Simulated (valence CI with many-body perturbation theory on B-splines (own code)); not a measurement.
Ds CV: electric-dipole lines

Calculated by configuration interaction combined with many-body perturbation theory (CI+MBPT): four valence electrons over a frozen Dirac-Fock core [He], radial functions for each j: 11 s, 11 p, 10 d, 8 f, 5 g, 2 h, with the one-electron correlation potential Σ1, the two-electron term Σ2, the three-electron term Σ3, Breit, model QED; selected CI, second order for the rest, scaled by the run's own slope (own B-spline code, finite nucleus).

No measured spectrum was set against this ion. As an estimate, large intervals hold to a few tenths of a per cent, small ones and those within an open d or f shell to about a per cent. Among the levels kept, up to 1600 cm⁻¹ of a level comes from second order outside the variational space, and about a tenth of that is noise between levels of different J, which matters for small intervals.

Lines 51 to 100 of 600 in falling wavelength, among levels below 42650 eV, chosen from the strongest by gf and those to the six lowest levels. Wavelengths and rates use the calculated energies. Electric multipoles are in the length gauge, E1 and E2 with the static RPA response of the core. Weak lines are less certain than strong ones. Lines between different terms over intervals too small for the method are left out, as are lines whose strength nearly cancels. The highest levels of a list are the least certain.

Levels are named by their leading jj configuration (3d3/2^4 stands for four electrons in 3d with j = 3/2), which in mixed levels can hold well under half, so a name can repeat and another be missing. Letters in brackets count levels of one name in rising energy.

| λ vac (nm) | Upper | Lower | A (s⁻¹) | S (a.u.) with core polarisation | S without |
| --- | --- | --- | --- | --- | --- |
| 4.777 | (2s^2 2p1/2 3p1/2) J=0 | (2s^2 2p1/2 3s) J=1 | 6.02e+10 | 3.24e-03 | 3.24e-03 |
| 4.765 | (2s 2p1/2 2p3/2 3p1/2) J=1 [c] | (2s 2p1/2 2p3/2 3s) J=1 [b] | 1.47e+10 | 2.35e-03 | 2.35e-03 |
| 4.713 | (2s 2p1/2 2p3/2 3p1/2) J=2 [b] | (2s 2p1/2 2p3/2 3s) J=3 | 3.45e+10 | 8.91e-03 | 8.91e-03 |
| 4.439 | (2s^2 2p1/2 4f5/2) J=2 | (2s^2 2p1/2 4d3/2) J=1 | 1.78e+11 | 3.85e-02 | 3.85e-02 |
| 4.432 | (2s 2p1/2^2 4f5/2) J=3 | (2s 2p1/2^2 4d3/2) J=2 | 1.93e+11 | 5.79e-02 | 5.79e-02 |
| 4.395 | (2s 2p1/2^2 4f5/2) J=2 | (2s 2p1/2^2 4d3/2) J=2 | 2.03e+10 | 4.25e-03 | 4.25e-03 |
| 4.363 | (2s 2p1/2^2 4f5/2) J=2 | (2s 2p1/2^2 4d3/2) J=1 | 1.90e+11 | 3.89e-02 | 3.89e-02 |
| 4.314 | (2s^2 2p1/2 4f5/2) J=3 | (2s^2 2p1/2 4d3/2) J=2 | 2.17e+11 | 6.02e-02 | 6.02e-02 |
| 4.293 | (2s^2 2p1/2 4f5/2) J=2 | (2s^2 2p1/2 4d3/2) J=2 | 2.18e+10 | 4.26e-03 | 4.26e-03 |
| 4.186 | (2s 2p1/2 2p3/2 3p1/2) J=2 [b] | (2s 2p1/2 2p3/2 3s) J=2 [a] | 6.64e+09 | 1.20e-03 | 1.20e-03 |
| 4.084 | (2s 2p1/2 2p3/2 3p1/2) J=2 [c] | (2s 2p1/2 2p3/2 3s) J=3 | 3.36e+09 | 5.65e-04 | 5.65e-04 |
| 4.065 | (2s 2p1/2^2 4d5/2) J=2 | (2s 2p1/2^2 4p3/2) J=1 | 3.82e+11 | 6.33e-02 | 6.33e-02 |
| 4.054 | (2s 2p1/2^2 4d5/2) J=3 | (2s 2p1/2^2 4p3/2) J=2 | 4.50e+11 | 1.03e-01 | 1.03e-01 |
| 4.028 | (2s 2p1/2^2 4f5/2) J=2 | (2p1/2^2 2p3/2 3p1/2) J=1 | 4.81e+09 | 7.76e-04 | 7.76e-04 |
| 4.016 | (2s^2 2p1/2 4d5/2) J=2 | (2s^2 2p1/2 4p3/2) J=2 | 4.47e+10 | 7.14e-03 | 7.14e-03 |
| 4.009 | (2s^2 2p1/2 4d5/2) J=3 | (2s^2 2p1/2 4p3/2) J=2 | 4.57e+11 | 1.02e-01 | 1.02e-01 |
| 3.999 | (2s 2p1/2^2 4f5/2) J=3 | (2p1/2^2 2p3/2 3p1/2) J=2 | 1.67e+10 | 3.70e-03 | 3.70e-03 |
| 3.987 | (2s^2 2p1/2 4d5/2) J=2 | (2s^2 2p1/2 4p3/2) J=1 | 4.16e+11 | 6.50e-02 | 6.50e-02 |
| 3.934 | (2s 2p1/2^2 4d5/2) J=2 | (2s 2p1/2^2 4p3/2) J=2 | 4.61e+10 | 6.93e-03 | 6.93e-03 |
| 3.891 | (2s 2p1/2 2p3/2 3p1/2) J=2 [a] | (2s^2 2p3/2 3p1/2) J=1 | 5.90e+09 | 8.57e-04 | 8.58e-04 |
| 3.630 | (2s^2 2p1/2 4f5/2) J=3 | (2s 2p1/2 2p3/2 3p1/2) J=2 [c] | 8.03e+09 | 1.33e-03 | 1.33e-03 |
| 3.626 | (2s 2p1/2 2p3/2 3p1/2) J=3 | (2s^2 2p3/2 3p1/2) J=2 | 1.09e+10 | 1.79e-03 | 1.79e-03 |
| 3.614 | (2s 2p1/2 2p3/2 3s) J=2 [a] | (2s^2 2p3/2 3s) J=2 | 4.21e+09 | 4.90e-04 | 4.91e-04 |
| 3.350 | (2s 2p1/2 2p3/2 3p1/2) J=1 [c] | (2s 2p1/2 2p3/2 3s) J=2 [b] | 7.37e+09 | 4.10e-04 | 4.10e-04 |
| 3.296 | (2s 2p1/2 2p3/2 3s) J=3 | (2s^2 2p3/2 3s) J=2 | 6.93e+09 | 8.58e-04 | 8.59e-04 |
| 3.079 | (2s 2p1/2 2p3/2^2) J=2 [a] | (2s^2 2p3/2^2) J=2 | 4.32e+09 | 3.11e-04 | 3.12e-04 |
| 2.991 | (2s 2p1/2 2p3/2 3s) J=2 [b] | (2s^2 2p3/2 3s) J=1 | 8.28e+09 | 5.47e-04 | 5.48e-04 |
| 2.941 | (2p1/2^2 2p3/2 3p1/2) J=2 | (2s 2p1/2 2p3/2 3p1/2) J=1 [c] | 1.14e+10 | 7.15e-04 | 7.16e-04 |
| 2.907 | (2s 2p1/2^2 3p1/2) J=1 | (2s^2 2p1/2 3p1/2) J=0 | 1.54e+10 | 5.61e-04 | 5.61e-04 |
| 2.903 | (2s 2p1/2^2 4d5/2) J=2 | (2p1/2^2 2p3/2 3s) J=1 | 5.34e+10 | 3.23e-03 | 3.23e-03 |
| 2.819 | (2s 2p1/2 2p3/2^2) J=3 | (2s^2 2p3/2^2) J=2 | 1.81e+10 | 1.40e-03 | 1.41e-03 |
| 2.752 | (2s 2p1/2 2p3/2 3p1/2) J=2 [b] | (2s^2 2p3/2 3p1/2) J=1 | 9.20e+09 | 4.73e-04 | 4.74e-04 |
| 2.549 | (2p1/2 2p3/2^3) J=2 | (2s 2p3/2^3) J=1 | 2.32e+10 | 9.46e-04 | 9.47e-04 |
| 2.533 | (2s 2p1/2^2 4p1/2) J=1 | (2s^2 2p1/2 4p1/2) J=0 | 1.38e+10 | 3.31e-04 | 3.32e-04 |
| 2.515 | (2s 2p1/2 2p3/2 3p1/2) J=1 [b] | (2s^2 2p3/2 3p1/2) J=1 | 1.59e+10 | 3.75e-04 | 3.75e-04 |
| 2.512 | (2s 2p1/2 2p3/2 3p1/2) J=2 [c] | (2s^2 2p3/2 3p1/2) J=2 | 2.63e+10 | 1.03e-03 | 1.03e-03 |
| 2.473 | (2s 2p1/2^2 3d3/2) J=2 | (2s^2 2p1/2 3d3/2) J=1 | 2.48e+10 | 9.27e-04 | 9.28e-04 |
| 2.430 | (2s 2p1/2^2 4d3/2) J=2 | (2s^2 2p1/2 4d3/2) J=1 | 3.04e+10 | 1.08e-03 | 1.08e-03 |
| 2.428 | (2s 2p1/2^2 3d5/2) J=3 | (2s^2 2p1/2 3d5/2) J=2 | 4.70e+10 | 2.33e-03 | 2.33e-03 |
| 2.428 | (2s 2p1/2^2 3d5/2) J=3 | (2s^2 2p1/2 3d5/2) J=3 | 2.26e+10 | 1.12e-03 | 1.12e-03 |
| 2.427 | (2s 2p1/2^2 4f5/2) J=3 | (2s^2 2p1/2 4f5/2) J=2 | 2.37e+10 | 1.17e-03 | 1.17e-03 |
| 2.426 | (2s 2p1/2^2 4f7/2) J=4 | (2s^2 2p1/2 4f7/2) J=3 | 2.84e+10 | 1.80e-03 | 1.80e-03 |
| 2.423 | (2s 2p1/2^2 4f7/2) J=4 | (2s^2 2p1/2 4f7/2) J=4 | 2.12e+10 | 1.34e-03 | 1.34e-03 |
| 2.421 | (2s 2p1/2^2 4d5/2) J=3 | (2s^2 2p1/2 4d5/2) J=3 | 2.29e+10 | 1.12e-03 | 1.13e-03 |
| 2.421 | (2s 2p1/2^2 4f5/2) J=3 | (2s^2 2p1/2 4f5/2) J=3 | 2.25e+10 | 1.10e-03 | 1.11e-03 |
| 2.419 | (2s 2p1/2^2 4d5/2) J=3 | (2s^2 2p1/2 4d5/2) J=2 | 1.45e+10 | 7.11e-04 | 7.12e-04 |
| 2.417 | (2s 2p1/2^2 4f5/2) J=2 | (2s^2 2p1/2 4f5/2) J=2 | 1.20e+10 | 4.18e-04 | 4.19e-04 |
| 2.413 | (2s 2p1/2^2 4f7/2) J=3 | (2s^2 2p1/2 4f7/2) J=3 | 1.29e+10 | 6.27e-04 | 6.28e-04 |
| 2.411 | (2s 2p1/2^2 4f7/2) J=3 | (2s^2 2p1/2 4f7/2) J=4 | 4.02e+10 | 1.95e-03 | 1.95e-03 |
| 2.410 | (2s 2p1/2^2 4f5/2) J=2 | (2s^2 2p1/2 4f5/2) J=3 | 4.11e+10 | 1.42e-03 | 1.42e-03 |

The run behind this took 2 min of wall time on one thread of Arm Neoverse V2. The host was shared with other jobs.
